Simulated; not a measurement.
A set of 12 reactions (ligand exchange), with CCSD(T)/CBS values in kJ/mol:

```csv
reaction,ΔE
`C[SiH2]BO` + `C=CS` → `C=CS[SiH2]C` + `BO`,-86.8
`C[O][SnH]([CH3])[OH]` + HBr → `C[O][SnH]([OH])[Br]` + CH₄,-127.8
`ClBCCl` + H₂Se → `ClB[SeH]` + `CCl`,-75.4
`O[SiH](F)S` + `[OH][GeH3]` → `O[SiH](F)[O][GeH3]` + H₂S,-77.1
`[BH2][GeH2][O]C` + H₂Se → `C[O][GeH2][SeH]` + BH₃,-74.2
`[CH3][Ge]([NH2])([F])[F]` + CH₃OH → `C[O][Ge]([CH3])([NH2])[F]` + H–F,26.6
`O[SiH2]S[SiH2][SiH3]` + `C[SiH2][TeH]` → `C[SiH2][Te][SiH3]` + `O[SiH2]S[SiH3]`,-64.7
`N=C[CH2][GaH][NH2]` + HBr → `[NH2][GaH][Br]` + `CC=N`,-140.5
`C[SiH2]BO` + CH₃SH → `CS[SiH2]BO` + CH₄,-65.1
`CCO[SiH2]Cl` + PH₃ → `CCO[SiH2]P` + HCl,91.0
`NBC(F)F` + H–F → `NBF` + `FCF`,-134.6
`[SiH3]C[S][GaH2]` + CH₃OH → `C[O][GaH2]` + `[SiH3]CS`,36.2
```

Calculated with an electronic-structure code (gas phase, PBE0-D4/def2-TZVP geometries, no zero-point term in ΔE). CBS: MP2 limit from def2 TZ/QZ plus the TZ coupled-cluster correction, frozen cores. This one scheme is used for every species. DFT in def2-TZVPP. B3LYP here is the variant with VWN-RPA as its local correlation; programs differ in this. def2 core potentials past Kr. For Br, Ga, Ge, Se, Sn, Te outer-core shells are correlated without core-valence functions, which leaves a few kJ/mol of doubt a bond. Scalar relativity is left out up to krypton. Each species was taken in one conformer, which may not be the lowest.

(1) Give the mean, mean absolute and largest difference (level minus CCSD(T)/CBS, kJ/mol) for: PBE0-D4, B3LYP-D4, ωB97X-V, B2PLYP, PBE0, B3LYP, SCS-MP2/def2-TZVPP, CCSD/def2-TZVPP, HF/def2-QZVPP, MP2/def2-QZVPP, SCS-MP2/def2-QZVPP, HF/CBS(def2), MP2/CBS(def2), CCSD/CBS(def2). (Estimate.)

The largest T1 diagnostic in the set is 0.015, for `C[O][GaH2]` (customary mark 0.02).

CCSD(T)/CBS is a level of theory with its own doubt, and the functionals carry their triple-zeta basis error, so these figures describe this set and don't rank the functionals.

Answers

(1) The calculation gave: 
```
             level  mean  mean absolute  largest
           PBE0-D4   1.9            4.3     11.9
          B3LYP-D4  -0.1            3.4     -7.2
           ωB97X-V   0.9            4.1      8.9
            B2PLYP  -0.9            4.3    -11.3
              PBE0   2.6            5.6     13.6
             B3LYP   1.2            6.8     16.5
SCS-MP2/def2-TZVPP  -2.7            5.1     -9.7
   CCSD/def2-TZVPP   0.5            4.8     -7.7
     HF/def2-QZVPP  -6.1           15.0    -32.8
    MP2/def2-QZVPP  -3.6            4.4    -11.6
SCS-MP2/def2-QZVPP  -3.0            4.5     -8.3
      HF/CBS(def2)  -6.1           15.1    -32.8
     MP2/CBS(def2)  -3.7            5.3    -13.3
    CCSD/CBS(def2)  -0.1            1.9     -3.7
```

Wall times of runs on species here (2 to 14 atoms): PBE0-D4/def2-TZVPP single point (42 runs), 0.15 to 47 s each on 2 to 4 threads, plus one NVIDIA H100 GPU for 2 of the runs; B3LYP-D4/def2-TZVPP single point (42 runs), 0.25 to 12 s each on 2 to 4 threads, plus one NVIDIA H100 GPU for 2 of the runs; CCSD(T)/def2-QZVPP single point (16 runs), 0.75 s to 5.6 min each on 2 to 4 threads; PBE0-D4/def2-TZVP relaxation (42 runs), 0.6 s to 2.4 min each on 2 to 4 threads, plus one NVIDIA H100 GPU for 5 of the runs; CCSD(T)/def2-TZVPP single point (42 runs), 0.25 s to 16 min each on 2 to 4 threads, plus one NVIDIA H100 GPU for 5 of the runs; PBE0-D4/def2-TZVP vibrational analysis (31 runs), 1.2 s to 5.1 min each on 2 to 4 threads. They ran on various AMD EPYC, Arm Neoverse and Intel Xeon processors (where recorded). Some hosts and some GPUs were shared with other jobs. The program was a development build.
